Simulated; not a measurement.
Gas-phase electronic energies from the program, PBE0-D4/def2-TZVP geometries. CCSD(T)/CBS is the MP2 limit (def2-TZVPP, def2-QZVPP) plus CCSD(T) − MP2 in def2-TZVPP, frozen cores. This one scheme is used for every species. DFT in def2-TZVPP. B3LYP here is the variant with VWN-RPA as its local correlation; programs differ in this. One conformer a species, not always the lowest. Close contacts that the SMILES don't draw, and that count in the energies: F···Al 2.04 Å in `[OH][AlH][S]BF`.

Consider the formal exchange of groups at the Al–S bond: `[OH][AlH][S]BF` + SiH₄ → `[OH][AlH][SiH3]` + `FBS`.

```
          level  ΔE (kJ/mol)  difference from CCSD(T)/CBS
         PBE-D4        106.2                        -20.7
      revPBE-D4        106.7                        -20.2
       B3LYP-D4        115.3                        -11.6
            PBE        102.9                        -24.0
           BLYP        103.1                        -23.8
        r2SCAN0        124.5                         -2.4
        LC-ωPBE        117.0                         -9.9
CCSD/def2-TZVPP        120.5                         -6.4
   HF/CBS(def2)        117.0                         -9.9
 CCSD/CBS(def2)        124.0                         -2.9
    CCSD(T)/CBS        126.9                            0
```

Largest T1 diagnostic among the species: 0.014.

Leaving LDA and LC-ωPBE aside and taking each functional with its dispersion term where it has one, the values, not all of them listed here, spread over 23.0 kJ/mol, from PBE-D4 to ωB97M-V. LDA lies +10.9 kJ/mol from PBE without D4. From PBE to PBE0 (25 % exact exchange), in def2-TZVPP and without D4, ΔE moves by +6.5 kJ/mol. The D4 term adds +5.5 kJ/mol with B3LYP and +2.8 kJ/mol with PBE0; it sums over pairs of atoms, weighted by their polarisabilities, and B3LYP, whose exchange is more repulsive, gets the larger term.

CCSD(T)/CBS has its own doubt, a few kJ/mol and more with outer-core shells, so smaller differences from it don't rank the levels.

Wall-clock times of runs on species here (5 to 8 atoms): revPBE-D4/def2-TZVPP single point (4 runs), 0.55 to 3.2 s each; B3LYP-D4/def2-TZVPP single point (4 runs), 0.65 to 7 s each; LC-wPBE/def2-TZVPP single point (2 runs), 2.3 to 3.9 s each; PBE0-D4/def2-TZVP relaxation (4 runs), 2 to 62 s each; MP2/def2-QZVPP single point (2 runs), 13 to 28 s each; CCSD(T)/def2-QZVPP single point (2 runs), 12 s to 3.1 min each. They ran on 2 threads of Arm Neoverse V1 (where recorded). Some hosts were shared with other jobs. The program was a development build.
